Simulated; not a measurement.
The numbers below are computed, except where a source is named.
Exchange energies: the exact (Fock) value of the Kohn-Sham orbitals and density-functional approximations, as 100 (|E| - |E exact|)/|E exact|, negative where the magnitude is too small. Species: Mg+ [Ne] 3s1; Zn+ [Ar] 3d10 4s1; Ca [Ar] 4s2; Al2+ [Ne] 3s1; La3+ [Xe]. Level of theory: non-relativistic Kohn-Sham, exchange-only B88, spin-polarised, spherical densities, point nucleus (a radial shooting solver on a logarithmic mesh with Libxc functionals). Every spin shell is full or empty, so the densities are truly spherical. Functionals are evaluated on that one density, not self-consistently.

functional,Mg+,Zn+,Ca,Al2+,La3+
exact (hartree),-15.8112,-69.2795,-35.1725,-17.6477,-193.697
LDA,-8.56,-5.67,-7.36,-8.49,-4.63
B88,+0.14,+0.40,+0.03,+0.07,+0.02
PBE,-0.43,-0.09,-0.48,-0.51,-0.43
RPBE,+0.26,+0.22,-0.01,+0.16,-0.25
PW86,+0.77,+0.49,+0.46,+0.65,-0.25
WC,-1.63,-0.73,-1.41,-1.68,-0.82
EV93,+1.85,+0.53,+0.90,+1.66,-0.39
TPSS,+0.44,+0.31,+0.18,+0.35,-0.34
revTPSS,-0.17,-0.43,-0.54,-0.27,-0.94
SCAN,+0.38,+0.47,+0.28,+0.33,+0.13
MS2,+0.33,-0.07,+0.01,+0.25,-0.62
Tao-Mo,+0.16,-0.28,-0.22,+0.05,-0.83
TASK,-2.73,-2.42,-3.07,-2.75,-2.18
MVS,-0.08,+0.22,-0.21,-0.15,+0.05

Timing: 5 timed runs behind this needed 0.08 to 0.15 s of wall time each (median 0.11 s), on one thread (processor not recorded).
